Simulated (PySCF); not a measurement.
SnEt2(OMe)2, C₆H₁₆O₂Sn.
Structure used (PBE0-D3(BJ)/def2-SVP), in Å, numbered top down from 1:
```xyz
25
C6H16O2Sn angstrom
Sn     0.082   -0.044    0.030
C     -0.365    0.144    2.132
C     -0.237    1.580    2.624
H      0.296   -0.539    2.689
H     -1.391   -0.238    2.251
H     -0.510    1.665    3.689
H      0.792    1.960    2.523
H     -0.889    2.263    2.060
C      2.059    0.122   -0.787
C      2.015    0.060   -2.308
H      2.682   -0.678   -0.356
H      2.470    1.079   -0.430
H      3.022    0.161   -2.744
H      1.593   -0.894   -2.662
H      1.386    0.863   -2.720
O     -0.927    1.373   -0.933
C     -2.320    1.438   -0.860
H     -2.814    0.534   -1.264
H     -2.670    2.301   -1.452
H     -2.696    1.582    0.175
O     -0.786   -1.709   -0.664
C     -0.320   -2.974   -0.323
H      0.737   -3.150   -0.616
H     -0.923   -3.738   -0.846
H     -0.396   -3.196    0.762
```

Level of theory: PySCF 2.14.0, PBE0-D3(BJ)/def2-SVP geometry optimisation, gas phase, def2 core potentials past Kr.

Take the most abundant isotopes and a rigid rotor. The values belong to one conformer.

**Question.** Give the principal moments of inertia and the rotational constants in MHz.

**Answer.** Ia = 455.41, Ib = 599.54, Ic = 638.16 u·Å²; 505379 MHz·u·Å²/I gives A = 1110, B = 843.0, C = 791.9 MHz.

**Question.** Classify the top.

**Answer.** An asymmetric top; Ray's κ = -0.679.

**Question.** Is it planar, by Δ = Ic − Ia − Ib?

**Answer.** Not planar: Δ = Ic − Ia − Ib = -416.79 u·Å². For a rigid frame Δ = −2 Σ m c², so Σ m c² = 208.39 u·Å² lies off the ab plane: 43.85 from hydrogen and 164.55 from heavier atoms. The atom farthest from that plane is 2.98 Å away.

**Question.** Give the other two planar moments, Paa and Pbb, and the rms extents of the mass along the axes.

**Answer.** Paa = Σ m a² = (Ib + Ic − Ia)/2 = 391.14 and Pbb = Σ m b² = (Ia + Ic − Ib)/2 = 247.02 u·Å². With the mass M = 240.02 u, the rms extents √(P/M) along a, b and c are 1.28, 1.01, 0.93 Å.

**Question.** List the rotational levels J(Ka,Kc) to J = 2 (K).

**Answer.** Above 0(0,0), as E/k:
J = 1: 1(0,1) 0.078, 1(1,1) 0.091, 1(1,0) 0.094
J = 2: 2(0,2) 0.235, 2(1,2) 0.246, 2(1,1) 0.253, 2(2,1) 0.291, 2(2,0) 0.292
Those of J = 1 are B + C, A + C and A + B.

**Question.** Which lines would a microwave search look for?

**Answer.** The dipole components are |μa| = 0.60 D, |μb| = 1.06 D, |μc| = 2.66 D. The squared components, which scale the intensities, stand as 0.05 : 0.16 : 1.00 (a : b : c). Some lines, for components of 0.1 D or more:

```json
{"type": "b", "branch": "Q", "J(Ka,Kc)": "1(1,0) ← 1(0,1)", "MHz": "318", "lower level (cm⁻¹)": "0.055"}
{"type": "b", "branch": "Q", "J(Ka,Kc)": "2(1,1) ← 2(0,2)", "MHz": "375", "lower level (cm⁻¹)": "0.163"}
{"type": "a", "branch": "Q", "J(Ka,Kc)": "4(1,3) ← 4(1,4)", "MHz": "506", "lower level (cm⁻¹)": "0.546"}
{"type": "b", "branch": "Q", "J(Ka,Kc)": "4(1,3) ← 4(0,4)", "MHz": "621", "lower level (cm⁻¹)": "0.542"}
{"type": "c", "branch": "Q", "J(Ka,Kc)": "3(2,2) ← 3(1,2)", "MHz": "728", "lower level (cm⁻¹)": "0.342"}
{"type": "b", "branch": "Q", "J(Ka,Kc)": "3(2,1) ← 3(1,2)", "MHz": "761", "lower level (cm⁻¹)": "0.342"}
{"type": "c", "branch": "Q", "J(Ka,Kc)": "2(2,1) ← 2(1,1)", "MHz": "800", "lower level (cm⁻¹)": "0.176"}
{"type": "b", "branch": "Q", "J(Ka,Kc)": "2(2,0) ← 2(1,1)", "MHz": "807", "lower level (cm⁻¹)": "0.176"}
{"type": "b", "branch": "Q", "J(Ka,Kc)": "4(2,3) ← 4(1,4)", "MHz": "1142", "lower level (cm⁻¹)": "0.546"}
{"type": "b", "branch": "Q", "J(Ka,Kc)": "3(3,1) ← 3(2,2)", "MHz": "1465", "lower level (cm⁻¹)": "0.366"}
{"type": "b", "branch": "Q", "J(Ka,Kc)": "4(3,2) ← 4(2,3)", "MHz": "1482", "lower level (cm⁻¹)": "0.584"}
{"type": "a", "branch": "R", "J(Ka,Kc)": "2(1,1) ← 1(1,0)", "MHz": "3321", "lower level (cm⁻¹)": "0.065"}
{"type": "c", "branch": "R", "J(Ka,Kc)": "2(1,1) ← 1(0,1)", "MHz": "3639", "lower level (cm⁻¹)": "0.055"}
{"type": "b", "branch": "R", "J(Ka,Kc)": "2(2,1) ← 1(1,0)", "MHz": "4121", "lower level (cm⁻¹)": "0.065"}
{"type": "b", "branch": "R", "J(Ka,Kc)": "3(1,2) ← 2(2,1)", "MHz": "4176", "lower level (cm⁻¹)": "0.203"}
{"type": "a", "branch": "R", "J(Ka,Kc)": "3(2,1) ← 2(2,0)", "MHz": "4931", "lower level (cm⁻¹)": "0.203"}
{"type": "a", "branch": "R", "J(Ka,Kc)": "3(1,2) ← 2(1,1)", "MHz": "4977", "lower level (cm⁻¹)": "0.176"}
{"type": "b", "branch": "R", "J(Ka,Kc)": "4(2,2) ← 3(3,1)", "MHz": "5162", "lower level (cm⁻¹)": "0.415"}
{"type": "c", "branch": "R", "J(Ka,Kc)": "3(1,2) ← 2(0,2)", "MHz": "5352", "lower level (cm⁻¹)": "0.163"}
{"type": "c", "branch": "R", "J(Ka,Kc)": "3(2,2) ← 2(1,2)", "MHz": "5858", "lower level (cm⁻¹)": "0.171"}
{"type": "b", "branch": "R", "J(Ka,Kc)": "4(0,4) ← 3(1,3)", "MHz": "6311", "lower level (cm⁻¹)": "0.332"}
{"type": "c", "branch": "R", "J(Ka,Kc)": "3(3,0) ← 2(2,0)", "MHz": "6364", "lower level (cm⁻¹)": "0.203"}
{"type": "a", "branch": "R", "J(Ka,Kc)": "4(3,1) ← 3(3,0)", "MHz": "6555", "lower level (cm⁻¹)": "0.415"}
{"type": "b", "branch": "R", "J(Ka,Kc)": "4(1,4) ← 3(0,3)", "MHz": "6593", "lower level (cm⁻¹)": "0.326"}
{"type": "a", "branch": "R", "J(Ka,Kc)": "4(1,3) ← 3(1,2)", "MHz": "6627", "lower level (cm⁻¹)": "0.342"}
{"type": "c", "branch": "R", "J(Ka,Kc)": "4(3,2) ← 3(2,2)", "MHz": "8017", "lower level (cm⁻¹)": "0.366"}
{"type": "b", "branch": "R", "J(Ka,Kc)": "4(3,1) ← 3(2,2)", "MHz": "8020", "lower level (cm⁻¹)": "0.366"}
{"type": "b", "branch": "R", "J(Ka,Kc)": "4(4,1) ← 3(3,0)", "MHz": "8586", "lower level (cm⁻¹)": "0.415"}
```

Atoms past krypton carry def2 core potentials. Stationary, but not proved a minimum. These are rigid-rotor constants of the computed structure; measured ground-state constants (B0) also hold zero-point vibration. A rigid rotor knows nothing of internal rotation, which can split or shift real lines.

Hardware: one thread, AMD EPYC (x86_64), shared host. Cost: 16 min of wall time, 1.1 GiB resident at most. This is the geometry optimisation.
